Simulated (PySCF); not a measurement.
Cl2La, charge +3, singlet, at a GFN2-xTB geometry of the parent state (such geometries of metal compounds can be far from the true shape) (the multiplicity is a formal guess) (core potentials on La); SVWN5/def2-SVP (PySCF).

PySCF was given this input:
```python
from pyscf import gto, scf, dft

mol = gto.M(
    atom='''
La    0.440856   -0.032888    0.547194
Cl    0.614549    0.327651   -1.991551
Cl   -2.092713   -0.217379    0.156842
''',
    basis='def2-svp',
    ecp={'La': 'def2-svp'},
    charge=3,
    spin=0,
    verbose=4,
)

mf = dft.RKS(mol)
mf.xc = 'lda,vwn'
mf.kernel()
mf.analyze()
```

Output, abridged:

```
PySCF version 2.14.0

[INPUT] verbose = 4
[INPUT] num. atoms = 3
[INPUT] num. electrons = 42
[INPUT] charge = 3
[INPUT] spin (= nelec alpha-beta = 2S) = 0
[INPUT] symmetry False subgroup None
[INPUT] Mole.unit = angstrom
[INPUT] Symbol           X                Y                Z      unit          X                Y                Z       unit  Magmom
[...]
nuclear repulsion = 120.71518858485
number of shells = 28
number of NR pGTOs = 129
number of NR cGTOs = 68
basis = def2-svp
ecp = {'La': 'def2-svp'}

******** <class 'pyscf.dft.rks.RKS'> ********
method = RKS
initial guess = minao
damping factor = 0
level_shift factor = 0
DIIS = <class 'pyscf.scf.diis.CDIIS'>
diis_start_cycle = 1
diis_space = 8
diis_damp = 0
SCF conv_tol = 1e-09
SCF conv_tol_grad = None
SCF max_cycles = 50
direct_scf = True
direct_scf_tol = 1e-13
XC library pyscf.dft.libxc version 7.1.2
    S. Lehtola, C. Steigemann, M. J. T. Oliveira, and M. A. L. Marques,  SoftwareX 7, 1–5 (2018)
XC functionals = lda,vwn
    P. A. M. Dirac,  Math. Proc. Cambridge Philos. Soc. 26, 376 (1930)
    F. Bloch,  Z. Phys. 57, 545 (1929)
    S. H. Vosko, L. Wilk, and M. Nusair,  Can. J. Phys. 58, 1200 (1980)
radial grids:
    Treutler-Ahlrichs [JCP 102, 346 (1995); DOI:10.1063/1.469408] (M4) radial grids

becke partition: Becke, JCP 88, 2547 (1988); DOI:10.1063/1.454033
pruning grids: <function nwchem_prune>
grids dens level: 3
symmetrized grids: False
atomic radii adjust function: <function treutler_atomic_radii_adjust>
small_rho_cutoff = 0
Set gradient conv threshold to 3.16228e-05
Initial guess from minao.
tot grids = 62464
init E= -945.699329459222
[...]
cycle= 1 E= -946.842919685518  delta_E= -1.14  |g|= 1.01  |ddm|= 10.4
[...]
cycle= 2 E= -946.402352988466  delta_E= 0.441  |g|= 1.43  |ddm|= 3.94
[...]
cycle= 3 E= -947.142997645725  delta_E= -0.741  |g|= 0.228  |ddm|= 2.91
[...]
cycle= 4 E= -946.840830683458  delta_E= 0.302  |g|= 0.761  |ddm|= 2.11
[...]
cycle= 5 E= -947.173064261156  delta_E= -0.332  |g|= 0.208  |ddm|= 1.26
[...]
cycle= 6 E= -947.162588528169  delta_E= 0.0105  |g|= 0.258  |ddm|= 0.475
[...]
cycle= 7 E= -946.838699967019  delta_E= 0.324  |g|= 0.653  |ddm|=  2.1
[...]
cycle= 8 E= -947.185846081414  delta_E= -0.347  |g|= 0.109  |ddm|=  2.1
[...]
cycle= 9 E= -946.964875723996  delta_E= 0.221  |g|= 0.589  |ddm|=  2.1
[...]
cycle= 10 E= -946.969110779438  delta_E= -0.00424  |g|= 0.586  |ddm|= 0.0135
[...]
cycle= 11 E= -946.912868284738  delta_E= 0.0562  |g|= 0.624  |ddm|= 0.176
[...]
[...]

WARN: HOMO -0.943282413758278 == LUMO -0.943051582659748

cycle= 36 E= -947.160269744193  delta_E= -0.00206  |g|= 0.119  |ddm|= 0.358

WARN: HOMO -0.94336111557861 == LUMO -0.942978777680993

cycle= 37 E= -947.15963014503  delta_E= 0.00064  |g|= 0.117  |ddm|= 0.163

WARN: HOMO -0.94335224011557 == LUMO -0.942972603920498

cycle= 38 E= -947.15971280914  delta_E= -8.27e-05  |g|= 0.116  |ddm|= 0.0106

WARN: HOMO -0.943216546331065 == LUMO -0.942990886568986

cycle= 39 E= -947.128950749745  delta_E= 0.0308  |g|= 0.294  |ddm|= 0.359

WARN: HOMO -0.943378845412497 == LUMO -0.943010926939611

cycle= 40 E= -947.129702686781  delta_E= -0.000752  |g|= 0.289  |ddm|= 0.785

WARN: HOMO -0.943306557199543 == LUMO -0.943078236798603

cycle= 41 E= -947.186055493703  delta_E= -0.0564  |g|= 0.0747  |ddm|= 1.88
[...]
cycle= 42 E= -947.121926415307  delta_E= 0.0641  |g|= 0.373  |ddm|= 0.828

WARN: HOMO -0.943065568292727 == LUMO -0.942440258053751

cycle= 43 E= -947.189214099744  delta_E= -0.0673  |g|= 0.0483  |ddm|= 0.907

WARN: HOMO -0.943381721871204 == LUMO -0.942816937019791

cycle= 44 E= -947.17102862256  delta_E= 0.0182  |g|= 0.175  |ddm|= 1.03
[...]
cycle= 45 E= -947.15585879797  delta_E= 0.0152  |g|= 0.256  |ddm|= 1.73

WARN: HOMO -0.943140830756547 == LUMO -0.942938979290714

cycle= 46 E= -947.170483924511  delta_E= -0.0146  |g|= 0.107  |ddm|= 0.98
[...]
cycle= 47 E= -947.053529071928  delta_E= 0.117  |g|= 0.478  |ddm|= 1.59
[...]
cycle= 48 E= -947.032801446886  delta_E= 0.0207  |g|= 0.512  |ddm|= 0.0676
[...]
cycle= 49 E= -947.06900767486  delta_E= -0.0362  |g|= 0.451  |ddm|= 0.12
[...]
cycle= 50 E= -947.072858861876  delta_E= -0.00385  |g|= 0.454  |ddm|= 0.725
SCF not converged.
SCF energy = -947.072858861876
**** SCF Summaries ****
Total Energy =                        -947.072858861875602
Nuclear Repulsion Energy =             120.715188584849770
One-electron Energy =                -1533.596111896257298
Two-electron Energy =                  465.808064449531969
Two-electron Coulomb Energy =          522.647419378549102
DFT Exchange-Correlation Energy =      -56.839354929017134
HOMO-LUMO gap [eV] =                     0.095627062394135
**** MO energy ****
[...]
WARN: Weak orthogonality for localized orbitals 7.712884890037214e-09

WARN: System has nonzero charge 3; the dipole moment is origin-dependent.
Location of origin: [0. 0. 0.]

Dipole moment(X, Y, Z, Debye):  8.33537,  1.23395, -2.81483
```

The run did not converge; its last values are not results.
